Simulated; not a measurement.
`[F][Ga]1[NH]C[O]1` → C• + F• + Ga• + 3 H• + N• + O•  (atomization)

Computed with an electronic-structure code on PBE0-D4/def2-TZVP structures; ΔE is electronic, products minus reactants. CCSD(T)/CBS is the MP2 limit (def2-TZVPP, def2-QZVPP) plus CCSD(T) − MP2 in def2-TZVPP, frozen cores. This one scheme is used for every species, atoms too. For atomizations the MP2-based limit and the directly extrapolated one differ by several kJ/mol either way, and by 10 to 25 for some Ge, Se and Sn compounds, so smaller differences from it don't rank the levels. DFT in def2-TZVPP. Open shells (•) are unrestricted, without spin–orbit coupling. Spin–orbit coupling would lower the free atoms: a little for C, F, O; clearly for Ga. For Ga outer-core shells are correlated without core-valence functions, so the limit isn't a true one: a few kJ/mol of doubt a bond, and 10 to 20 or more in all where bonds break to atoms. Scalar relativity is left out up to krypton.

```json
{"species": "`[F][Ga]1[NH]C[O]1`", "PBE0-D4 energy (Eh)": "-2194.20954"}
{"species": "C•", "PBE0-D4 energy (Eh)": "-37.80537"}
{"species": "F•", "PBE0-D4 energy (Eh)": "-99.67617"}
{"species": "Ga•", "PBE0-D4 energy (Eh)": "-1924.55212"}
{"species": "H•", "PBE0-D4 energy (Eh)": "-0.50104"}
{"species": "N•", "PBE0-D4 energy (Eh)": "-54.54382"}
{"species": "O•", "PBE0-D4 energy (Eh)": "-75.01860"}
```

(1) Work out ΔE.

Largest T1 diagnostic among the species: 0.016.

## Answers

(1) ΔE = 3 × (-0.50104) + (-37.80537) + (-99.67617) + (-1924.55212) + (-54.54382) + (-75.01860) − (-2194.20954) = 1.11034 Eh = +2915.2 kJ/mol. CCSD(T)/CBS gives +2931.6 kJ/mol.

At CCSD(T), def2-SVP lies −205.9 kJ/mol from the extrapolated value and def2-TZVPP −85.6 kJ/mol: correlation converges slowly with the basis, and small sets miss more of it in the bonded molecule than in its fragments. From BLYP to BHLYP (50 % exact exchange), in def2-TZVPP and without D4, ΔE moves by −160.0 kJ/mol: exact exchange takes away binding that semilocal exchange gives to molecules.

Wall-clock times of runs on species here (8 atoms): PBE0-D4/def2-TZVPP single point, 2.3 s; CCSD(T)/def2-SVP single point, 5.5 s; MP2/def2-QZVPP single point, 13 s; PBE0-D4/def2-TZVP relaxation, 29 s; PBE0-D4/def2-TZVP vibrational analysis, 88 s; CCSD(T)/def2-TZVPP single point, 89 s. They ran on 4 threads of AMD EPYC 7B13. The hosts were shared, so the times are rough. The program was a development build.
